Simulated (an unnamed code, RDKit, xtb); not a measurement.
Species: C2HClF2, charge 0, multiplicity 1. SMILES: C(Cl)=C(F)F

Atoms: C1, C2, F3, F4, Cl5, H6. Bonds: C1-C2, C1-Cl5, C1-H6, C2-F3, C2-F4.

Optimised bond lengths (Å) and angles (degrees) at several levels: GFN-FF with xtb; MMFF94 with RDKit; UFF with RDKit; GFN1-xTB with xtb; GFN2-xTB with xtb; B3LYP-D3(BJ)/def2-TZVP with the unnamed code.

```tsv
coordinate	GFN-FF	MMFF94	UFF	GFN1-xTB	GFN2-xTB	B3LYP-D3(BJ)/def2-TZVP
C1-C2	1.329	1.331	1.334	1.319	1.323	?
C1-Cl5	1.714	1.711	1.758	1.715	1.712	?
C1-H6	1.073	1.081	1.085	1.080	1.077	1.077
C2-F3	1.348	1.350	1.358	1.320	1.327	?
C2-F4	1.346	1.349	1.359	1.315	1.320	?
C2-C1-Cl5	119.1	124.0	121.1	122.4	122.7	?
C2-C1-H6	121.1	123.1	120.0	120.1	120.5	?
Cl5-C1-H6	119.7	112.9	118.9	117.5	116.8	?
C1-C2-F3	120.4	119.4	119.9	123.0	123.0	?
C1-C2-F4	120.1	121.0	120.7	125.7	126.7	?
```

Task: What belongs in the gaps?

Result: 
- C1-C2, B3LYP-D3(BJ)/def2-TZVP: 1.321
- C1-Cl5, B3LYP-D3(BJ)/def2-TZVP: 1.721
- C2-F3, B3LYP-D3(BJ)/def2-TZVP: 1.321
- C2-F4, B3LYP-D3(BJ)/def2-TZVP: 1.314
- C2-C1-Cl5, B3LYP-D3(BJ)/def2-TZVP: 122.5
- C2-C1-H6, B3LYP-D3(BJ)/def2-TZVP: 120.4
- Cl5-C1-H6, B3LYP-D3(BJ)/def2-TZVP: 117.2
- C1-C2-F3, B3LYP-D3(BJ)/def2-TZVP: 123.2
- C1-C2-F4, B3LYP-D3(BJ)/def2-TZVP: 125.9
